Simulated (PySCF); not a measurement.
**Working out the ionisation energy of Po**

Po [Xe] 4f14 5d10 6s2 6p4 (3P) → Po⁺ [Xe] 4f14 5d10 6s2 6p3 (4S). Calculation: PySCF 2.14, in ANO-RCC-VTZP (8s7p5d3f2g, 93 functions); the spin-free X2C one-electron Hamiltonian (Gaussian nucleus). Frozen: [Kr] 4d10 4f14. Energies in hartree (1 hartree = 27.21139 eV):

```json
{"part": "UHF", "Po (lower)": "-22190.625063", "Po⁺ (upper)": "-22190.356948"}
{"part": "MP2 opposite-spin", "Po (lower)": "-0.440562", "Po⁺ (upper)": "-0.416825"}
{"part": "MP2 same-spin", "Po (lower)": "-0.246324", "Po⁺ (upper)": "-0.239192"}
```

Task: What does Hartree-Fock give?

Result: (-22190.356948) − (-22190.625063) = 0.268115 hartree = 7.296 eV.

Task: What do MP2 and SCS-MP2 (6/5 opposite-spin, 1/3 same-spin) give?

Result: The opposite-spin parts differ by 0.646 eV and the same-spin parts by 0.194 eV. MP2: 7.296 + (0.646) + (0.194) = 8.136 eV. SCS-MP2: 7.296 + 1.2 × (0.646) + (0.194)/3 = 8.136 eV.

Reference: 8.418 eV (measured; NIST Atomic Spectra Database, ionization energies), between the lowest levels; spin-orbit coupling is absent from the calculation.

What remains against the reference includes basis incompleteness, the frozen core and correlation beyond second order.
